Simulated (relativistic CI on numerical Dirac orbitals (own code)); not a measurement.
Computed by Dirac-Coulomb-Breit CI, separate exchange-only KLI orbitals for each configuration, model QED, unscaled Slater integrals (own radial code, finite nucleus).

The strongest absorption lines from the ground level of an ion, among the configurations computed and to levels below about 3670 eV (vacuum wavelength in Å, gf): 4.5807 (0.12), 6.6297 (0.97), 10.688 (2.1), 25.505 (1.6), 42.090 (0.046).

Question: Which ion is it?
A. Ds LXXV
B. Ds LXXIII
C. Rf LXIX
D. Cf LXIII

Answer: A. Ds LXXV has 36 electrons and the ground level 4s2 4p6 1S_0; the strongest line goes to 4s2 4p5 4d 3D°_1. The pattern of lines fixes the number of electrons, and along that sequence the line energies rise steadily with the charge (about as its square where n changes within one kind of shell, about linearly where n is kept but much faster in heavy ions where fine structure, which grows about as Z⁴, sets the gap, and irregularly where shells cross), which fixes Z. Configurations outside the model, such as inner-shell arrays, can give stronger lines. At this charge energies of transitions that change n are usually good to better than 1 %, and those within a shell (Δn = 0) to a few per cent.

LS names give the leading component of a level, which can be under half, so a name can repeat, a term be missing and a line seem to break the LS rules.

Cost: the run behind this took 1.3 s on one thread of Arm Neoverse V1. The host was shared with other jobs.
